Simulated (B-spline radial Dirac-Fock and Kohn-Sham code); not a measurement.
Electron momentum distribution of Ra²⁶⁺: Compton profiles

System: the Ra²⁶⁺ ion, 1s2 2s2 2p6 3s2 3p6 3d10 4s2 4p6 4d10 4f14 5s2.

Calculated with a radial B-spline solver, using the impulse approximation on Dirac-Fock orbitals of the configuration average with a finite nucleus. pz is in atomic units of momentum; subshell profiles are per electron, for a selection of subshells; open shells are spread over both j values by their weights.

```
  pz   J total   J 2s1/2   J 4f7/2   J 5s1/2
   0     3.295    0.0284    0.0500     0.223
0.21     3.288    0.0284    0.0500     0.220
0.31     3.280    0.0284    0.0500     0.217
0.46     3.264    0.0284    0.0500     0.210
0.67     3.230    0.0284    0.0500     0.196
0.98     3.165    0.0284    0.0500     0.169
 1.4     3.059    0.0283    0.0500     0.128
 2.1     2.879    0.0280    0.0500    0.0679
 3.1     2.673    0.0275    0.0498    0.0320
 4.5     2.375    0.0266    0.0483    0.0285
 6.5     1.797    0.0247    0.0407    0.0118
 9.6     1.068    0.0209    0.0229   0.00391
  14    0.5653    0.0150   0.00730   0.00186
  20    0.2820   0.00805   0.00135  0.000379
  30    0.1124   0.00219  9.52e-05  0.000232
  44   0.04131  0.000714  4.17e-06  2.70e-05
  64   0.01460  0.000646    < 1e-6  1.13e-05
  93  0.005002  0.000359    < 1e-6  7.22e-06
 140  0.001380  0.000110    < 1e-6  2.18e-06
```

J(0) = 3.295. The 5s1/2 subshell gives the largest part, 14 %.

Mean momentum ⟨p⟩ by subshell (a.u.): 1s1/2 102, 2s1/2 36.5, 2p1/2 47.5, 2p3/2 39.2, 3s1/2 18.2, 3p1/2 21.7, 3p3/2 19.2, 3d3/2 23.1, 3d5/2 22.3, 4s1/2 9.74, 4p1/2 10.9, 4p3/2 9.95, 4d3/2 11.2, 4d5/2 10.9, 4f5/2 11.9, 4f7/2 11.7, 5s1/2 5.47.
